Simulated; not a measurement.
Kinetic energies: the exact non-interacting value of the Kohn-Sham orbitals and orbital-free approximations, as 100 (|E| - |E exact|)/|E exact|, negative where the magnitude is too small. Species: Ru3+ [Kr] 4d5; Rg [Rn] 5f14 6d10 7s1; Cd [Kr] 4d10 5s2; Ac3+ [Rn]. Method: non-relativistic Kohn-Sham, LDA (Slater exchange, Perdew-Wang correlation), spin-polarised, spherical densities, point nucleus; computed with a radial shooting solver on a logarithmic mesh with Libxc functionals. Every spin shell is full or empty, so the densities are truly spherical. Functionals are evaluated on that one density, not self-consistently.

| functional | Ru3+ | Rg | Cd | Ac3+ |
|---|---|---|---|---|
| exact (hartree) | 4434.21 | 40060.0 | 5459.10 | 23708.4 |
| Thomas-Fermi | -5.49 | -4.14 | -5.35 | -4.45 |
| TF + vW | +37.86 | +27.53 | +36.71 | +29.69 |
| TF + vW/9 | -0.68 | -0.62 | -0.68 | -0.65 |
| APBEK | +0.14 | +0.05 | +0.13 | +0.06 |
| revAPBEK | +0.33 | +0.17 | +0.31 | +0.19 |
| Perdew 92 | -0.67 | -0.62 | -0.67 | -0.65 |
| PG1 | +15.88 | +10.93 | +15.29 | +11.90 |
| DePristo-Kress | -0.07 | -0.20 | -0.09 | -0.19 |

Timing: 4 timed runs behind this needed 0.27 to 0.54 s of wall time each, on one thread (processor not recorded).
